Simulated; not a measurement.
Reaction (ligand exchange at a Zn–N bond): `[CH3][Zn][N](C)C` + `N=CO` → `[CH3][Zn][O]C=N` + dimethylamine

Isolated molecules relaxed with PBE0-D4/def2-TZVP; ΔE leaves out vibrations. CCSD(T)/CBS is the MP2 limit (def2-TZVPP, def2-QZVPP) plus CCSD(T) − MP2 in def2-TZVPP, frozen cores. This one scheme is used for every species. Functionals use def2-TZVPP. Scalar relativity is left out up to krypton. One conformer a species, not always the lowest.

CCSD(T)/CBS gives -40.7 kJ/mol.

Another level gave -39.6 kJ/mol. Which?
A. RPA@PBE/def2-TZVPP
B. PBE-D4/def2-TZVPP
C. B97M-V/def2-TZVPP
D. HF/def2-TZVPP

A. RPA@PBE/def2-TZVPP -39.6, PBE-D4 -34.3, B97M-V -43.7, HF/def2-TZVPP -59.0 kJ/mol.

Largest T1 diagnostic among the species: 0.016.

In def2-TZVPP, CCSD(T) changes the Hartree–Fock value by +19.6 kJ/mol (the triples alone add +2.0 kJ/mol) and MP2 by +24.9 kJ/mol. Leaving LDA and LC-ωPBE aside and taking each functional with its dispersion term where it has one, the values, not all of them listed here, spread over 10.8 kJ/mol, from BHLYP-D4 to PBE-D4. LDA lies +11.0 kJ/mol from PBE without D4.

Wall times of runs on species here (6 to 14 atoms): PBE-D4/def2-TZVPP single point (4 runs), 0.9 to 6.5 s each on 2 to 4 threads; CCSD(T)/def2-QZVPP single point, 9.2 min on 2 threads. The processor was Arm Neoverse V2 (where recorded). Some hosts were shared with other jobs. The program was a development build.
